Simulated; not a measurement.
Q: Neutral bohrium, [Rn] 5f14 6d5 7s2. All-electron calculation, non-relativistic Kohn-Sham, PBE, spin-polarised, spherical densities, point nucleus. Program: a radial shooting solver on a logarithmic mesh with Libxc functionals. Every spin shell is full or empty, so the densities are truly spherical. Functionals are evaluated on that one density, not self-consistently. Rank these orbital-free kinetic functionals by their error against the exact value of the orbitals, and give that value: Thomas-Fermi, TF + vW/9, TF + vW/5, LC94, APBEK, revAPBEK, Perdew 92, Thakkar, Pearson, LKT, PG1, DePristo-Kress, Ernzerhof.

A: Exact: 36733.1 hartree. From best to worst, with 100 (|E| - |E exact|)/|E exact| (equal figures are ties): LC94 +0.04, APBEK +0.06, revAPBEK +0.17, DePristo-Kress -0.19, Ernzerhof -0.44, Perdew 92 -0.62, TF + vW/9 -0.62, Pearson -0.75, Thakkar -0.85, TF + vW/5 +2.23, Thomas-Fermi -4.19, PG1 +11.10, LKT +14.28.

The run behind this took 0.38 s of wall time on one thread (processor not recorded).
